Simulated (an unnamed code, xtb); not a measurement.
## Relative energy of two isomers of C5H6ClNSi

Structure X: `N#C[C@@H]1C=C[C@H](Cl)[SiH2]1`, a singlet. Structure Y: `[SiH3]c1ccc(Cl)cn1`, a singlet. Both are isolated molecules in the gas phase, relaxed with B3LYP-D3(BJ)/def2-SVP; the shapes shown needn't be the lowest conformers.

X (Å):

```csv
atom,x (Å),y (Å),z (Å)
C,0.4746,-2.1090,1.3221
C,-0.2271,-0.8558,1.5644
C,-1.7141,-1.0294,1.8473
C,-2.5935,-0.2215,1.2373
C,-2.0874,0.8134,0.2727
Cl,-2.9966,0.7427,-1.3098
N,1.0293,-3.1043,1.1063
Si,-0.2357,0.3736,0.0713
H,0.2634,-0.3613,2.4238
H,-2.0302,-1.7950,2.5620
H,-3.6691,-0.2902,1.4268
H,-2.2542,1.8340,0.6490
H,0.0512,-0.3191,-1.2064
H,0.6815,1.5248,0.2847
```

Y (Å):

```xyz
14

C    -1.7262   -0.3479    0.8422
C    -0.8310   -1.2786    0.2922
C     0.5438   -1.0823    0.4371
C     0.9717    0.0471    1.1327
C     0.0186    0.9342    1.6551
Cl    2.6684    0.3651    1.3578
N    -1.2871    0.7377    1.5112
Si   -3.6094   -0.4920    0.7200
H    -4.2029   -0.5677    2.0840
H    -3.9584   -1.7295   -0.0394
H    -4.1649    0.6940    0.0104
H    -1.2041   -2.1526   -0.2467
H     1.2704   -1.7838    0.0234
H     0.3460    1.8242    2.2030
```

Task: Estimate E(Y) − E(X) at the level CCSD(T)/def2-SVP + ΔMP2/def2-TZVPP.

Result: Calculated at CCSD(T)/def2-SVP + ΔMP2/def2-TZVPP: E(Y) − E(X) = −7.8 kcal/mol, so structure Y lies lower.

How the difference moves with the method:

```tsv
level	geometry	E(Y) − E(X) (kcal/mol)	departure from the last row (kcal/mol)	job, with rough time for the two
B3LYP-D3(BJ)/def2-SVP	B3LYP-D3(BJ)/def2-SVP	−17.9	−10.1	optimisation, 86 s
HF/def2-SVP	B3LYP-D3(BJ)/def2-SVP	−9.8	−2.0	part of the CCSD(T) run
MP2/def2-SVP	B3LYP-D3(BJ)/def2-SVP	−11.9	−4.1	part of the CCSD(T) run
CCSD(T)/def2-SVP	B3LYP-D3(BJ)/def2-SVP	−9.8	−2.0	single point
CCSD(T)/def2-SVP + ΔMP2/def2-TZVPP	B3LYP-D3(BJ)/def2-SVP	−7.8		single point, 90 s
```

As drawn, Y has 4 C∷C, 2 C∷N, 1 Si–H in place of 1 C≡N, 3 C–C, 1 C=C, 1 C–Si, 1 C–H (∷ is an aromatic bond). Structure X has a 5-membered ring, Y a 6-membered ring (with an aromatic ring).

The levels shown agree on the order. The largest departure from CCSD(T)/def2-SVP + ΔMP2/def2-TZVPP is that of B3LYP-D3(BJ)/def2-SVP, 10.1 kcal/mol. A small imaginary or near-zero mode remains, so no thermal terms are given. Levels run at GFN2-xTB geometries aren't shown. The last row adds to CCSD(T) the change of the MP2 difference between the two basis sets, here +2.0 kcal/mol.

The correlated steps freeze 16 core orbitals. Codes used: unnamed code, xtb 6.7.1; the last row on 4 threads of Arm Neoverse V1 on a shared host.

Wall times with 14 atoms in the input: unnamed code (10 runs), 0.22 to 65 s each. They ran on 4 threads of Arm Neoverse V1. The times give a sense of scale. The machines were shared with other jobs. The unnamed code was a development build.
